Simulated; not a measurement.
Species: Db3+. Configuration: [Rn] 5f14 6d2. Calculated with a radial shooting solver on a logarithmic mesh with Libxc functionals: Dirac Kohn-Sham, LDA (Slater exchange, Perdew-Wang correlation), spin-unpolarised, spherical densities, point nucleus; open shells fill j = l - 1/2 first.

Normalised radial functions P(r) = r R(r) (large component), r in bohr:

```
   r/bohr * 6d5/2 (the largest magnitude, 0.773, reaches the edge; | marks zero)
0.0005556                             *
0.0006468                             *
 0.000753                             *
0.0008766                             *
  0.00102                             *
 0.001188                             *
 0.001383                             *
  0.00161                             *
 0.001874                             *
 0.002182                             *
  0.00254                             *
 0.002957                             *
 0.003443                             *
 0.004008                             *
 0.004666                             *
 0.005432                             *
 0.006323                             *
 0.007361                             *
  0.00857                             *
 0.009977                             *
  0.01161                             *
  0.01352                             *
  0.01574                             |*
  0.01832                             |*
  0.02133                             |*
  0.02483                             |*
  0.02891                             | *
  0.03366                             |  *
  0.03918                             |  *
  0.04562                             |   *
   0.0531                             |    *
  0.06232                             |     *
  0.07255                             |     *
  0.08446                             |     *
  0.09832                             |   *
   0.1145                             |  *
   0.1333                             *
   0.1551                          *  |
   0.1806                       *     |
   0.2102                     *       |
   0.2448                     *       |
   0.2849                        *    |
   0.3317                            *|
   0.3862                             |   *
   0.4496                             |        *
   0.5233                             |           *
   0.6093                             |          *
   0.7093                             |      *
   0.8257                             *
   0.9613                     *       |
    1.119              *              |
    1.303       *                     |
    1.517   *                         |
    1.766  *                          |
    2.055   *                         |
    2.393      *                      |
    2.786           *                 |
    3.243                *            |
    3.775                    *        |
    4.395                        *    |
    5.117                           * |
    5.957                            *|
    6.934                             *
```

6d5/2 (empty): eigenvalue -26.737 eV, 3 radial nodes at r = 0.132, 0.341, 0.834 bohr, <r> = 2.11 bohr, 90 % of the charge inside 3.14 bohr.

Run time: the run behind this took 0.24 s (wall time) on one thread (processor not recorded).
